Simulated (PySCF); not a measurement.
C7H9FGe.
Z-matrix (Å and degrees, PBE0-D3(BJ)/def2-SVP geometry), rows numbered from 1:
```
F 
C   1  1.3770
C   2  1.4997  1  110.80
C   3  1.3970  2  120.72  1   -89.54
C   4  1.3934  3  120.72  2   177.23
C   5  1.4003  4  120.75  3    -0.21
Ge  6  1.9484  5  120.75  4  -179.34
C   6  1.4017  5  118.39  4     0.23
C   8  1.3917  6  120.76  5    -0.20
H   2  1.1028  1  108.25  3  -121.39
H   2  1.1029  1  108.15  3   121.31
H   4  1.0937  3  119.55  2    -2.87
H   5  1.0937  4  119.17  3   179.68
H   7  1.5407  6  110.43  5   110.77
H   7  1.5390  6  108.81  5    -9.21
H   7  1.5401  6  110.12  5  -129.56
H   8  1.0940  6  120.23  5   179.68
H   9  1.0937  3  119.50  2     2.84
```

The closed-shell ground state was solved at several levels (PySCF, density fitting, gas phase). The calculation is non-relativistic and has no spin–orbit coupling, an omission that weighs most on germanium.

| level | basis functions | total energy (Eh) | HOMO (eV) | LUMO (eV) | gap (eV) | dipole (D) |
| --- | --- | --- | --- | --- | --- | --- |
| KT3/pcSseg-1 | 222 | -2462.4006 | -6.53 | -1.77 | 4.76 | 1.47 |
| CAM-B3LYP/def2-SVPD | 273 | -2448.4162 | -8.73 | 0.05 | 8.78 | 1.70 |

Q: What might PBE0/pcSseg-1 (222 basis functions) give for the same quantities?

A: Total energy -2448.0455 Eh, HOMO -7.55 eV, LUMO -0.97 eV, gap 6.58 eV, dipole 1.62 D.

Q: Over all these levels, which gives the widest orbital gap and which the narrowest?

A: CAM-B3LYP/def2-SVPD (range-separated hybrid) has the widest, 8.78 eV, and KT3/pcSseg-1 (GGA) the narrowest, 4.76 eV. Functional and basis both differ between the two, so the spread mixes both effects.

Q: How far do the dipole and the HOMO energy spread over the levels?

A: The dipole runs from 1.47 to 1.70 D (mean 1.60 D) and the HOMO from -8.73 to -6.53 eV.

One conformer stands for the species.

Wall-clock times with 18 atoms in the input: KT3/pcSseg-1 NMR shielding, 85 s; PBE0/pcSseg-1 NMR shielding, 88 s; TDDFT CAM-B3LYP/def2-SVPD, 9.1 min. They ran on one thread of Arm Neoverse N1. This isn't a like-for-like benchmark. The hosts were shared with other jobs.
